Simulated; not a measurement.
Species: Pa V. Configuration: [Rn] 5f1. Calculated with a radial shooting solver on a logarithmic mesh with Libxc functionals: scalar-relativistic Kohn-Sham, exchange-only LDA, spin-unpolarised, spherical densities, finite nucleus; Fermi nuclear charge, rms radius 5.6995 fm.

Normalised radial functions P(r) = r R(r), r in bohr:

```
   r/bohr * 6s, o 6p, + 6d (the largest magnitude, 0.981, reaches the edge; | marks zero, & curves that meet)
0.0006411                             &*
0.0007523                             &*
0.0008758                             & *
  0.00102                             & *
 0.001197                             & *
 0.001393                             & *
 0.001635                             & *
 0.001903                             &  *
 0.002215                             &  *
   0.0026                             &  *
 0.003027                             &  *
 0.003523                             &  *
 0.004135                             +o  *
 0.004814                             +o  *
 0.005604                             +o  *
 0.006576                             +o *
 0.007656                             +o *
 0.008984                             + o*
  0.01046                             + &
  0.01218                             + &
  0.01429                             +* o
  0.01663                             &  o
  0.01936                           * +   o
  0.02272                          *  |+  o
  0.02645                         *   |+   o
   0.0308                        *    |+   o
  0.03614                        *    | + o
  0.04207                        *    | + o
  0.04937                         *   | o+
  0.05748                           * |o  +
  0.06692                            o|*  +
  0.07853                         o   |   *+
  0.09142                        o    |    +*
   0.1064                       o     |   +   *
   0.1249                       o     |  +   *
   0.1454                         o   |+  *
   0.1706                            &o
   0.1986                       * +   |   o
   0.2312                   *   +     |      o
   0.2714                   *  +      |        o
   0.3159                      *+     |       o
   0.3678                          +  *  o
   0.4316                         o   |+       *
   0.5024                   o         |    +        *
   0.5849                o            |        +     *
   0.6864                 o           |         &
   0.7991                      o      *        +
   0.9377                 *           | o   +
    1.092       *                     +           o
    1.271  *                   +      |                   o
    1.491  *             +            |                       o
    1.736      *    +                 |                       o
    2.021         +  *                |                    o
    2.372         +         *         |               o
    2.761           +            *    |         o
    3.215               +           * |     o
    3.772                    +       *|  o
    4.392                        +    *o
    5.153                           + &
    5.999                            +&
    6.984                             &
    8.196                             &
    9.542                             &
```

6s: eigenvalue -79.957 eV, 5 radial nodes at r = 0.0157, 0.0644, 0.166, 0.365, 0.796 bohr, <r> = 1.48 bohr, 90 % of the charge inside 2.09 bohr. 6p: eigenvalue -55.332 eV, 4 radial nodes at r = 0.0604, 0.172, 0.397, 0.903 bohr, <r> = 1.77 bohr, 90 % of the charge inside 2.52 bohr. 6d (empty): eigenvalue -31.041 eV, 3 radial nodes at r = 0.157, 0.421, 1.09 bohr, <r> = 2.41 bohr, 90 % of the charge inside 3.47 bohr.

The run behind this took 0.16 s of wall time on one thread (processor not recorded).
